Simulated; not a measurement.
The aim was a calculation of Br₂Ge (SMILES [Br][Ge][Br]), singlet, geometry from GFN2-xTB with B3LYP/3-21G.

Here is a job for the program.
Input:
```yaml
crystal:
  periodic: [false, false, false]
  atoms:
    - {symbol: Ge, position: [0.01682949, 0.00687689, 1.03311619]}
    - {symbol: Br, position_ang: [1.00009172, -1.51961211, -0.47860423]}
    - {symbol: Br, position_ang: [-1.01547868, 1.51332467, -0.46595914]}
basis:
  gaussian:
    orbitals: 3-21G.json
hamiltonian:
  xc: b3lyp
```
The basis file holds 3-21G in the JSON format of the Basis Set Exchange.

What the program printed (banner, timings and long lists left out):

```
Error: invalid value for `crystal.atoms`: an atom of a molecule in open space has symbol and position_ang alone
```

Question: Diagnose this run.

Answer: position was typed without its unit. The program stops before any SCF cycle: `Error: invalid value for 'crystal.atoms': an atom of a molecule in open space has symbol and position_ang alone`. Mend: position_ang.
```diff
   atoms:
-    - {symbol: Ge, position: [0.01682949, 0.00687689, 1.03311619]}
+    - {symbol: Ge, position_ang: [0.01682949, 0.00687689, 1.03311619]}
```
The mended run converges to -7190.67671 Eh.
